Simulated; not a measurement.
Reactions of CH$_{5}$ISSi, SMILES `CS[SiH2]I`.

Gas-phase electronic energies from the program, PBE0-D4/def2-TZVP geometries. CCSD(T)/CBS is the MP2 limit (def2-TZVPP, def2-QZVPP) plus CCSD(T) − MP2 in def2-TZVPP, frozen cores. This one scheme is used for every species. def2 core potentials past Kr. For I outer-core shells are correlated without core-valence functions, which leaves a few kJ/mol of doubt a bond. One conformer a species, not always the lowest.

Q: Order these by ΔE at CCSD(T)/CBS, lowest first. (An estimate is asked.)
A. `CS[SiH2]I` + silanol → `CS[SiH2]O[SiH3]` + HI
B. `CS[SiH2]I` + fluoromethane → `FC[SiH2]I` + CH₃SH
C. `CS[SiH2]I` + `C[BH][AlH2]` → `CB[SiH2]SC` + `[AlH2][I]`
D. `CS[SiH2]I` + `CB(O)C=O` → `CB(O)[SiH2]I` + `CSC=O`
E. `CS[SiH2]I` + `[SiH3]BCl` → `CS[SiH2]BCl` + `[SiH3]I`

A: C (-86.6 kJ/mol), A (-24.3 kJ/mol), E (+8.7 kJ/mol), D (+66.2 kJ/mol), B (+86.9 kJ/mol).

Largest T1 diagnostic: 0.016, for `CSC=O`.

Wall times of runs on species here: PBE0-D4/def2-TZVP vibrational analysis (12 runs), 3.6 s to 4.3 min each. They ran on 2 to 4 threads of various AMD EPYC, Arm Neoverse and Intel Xeon processors (where recorded). Some shared hosts; development build.
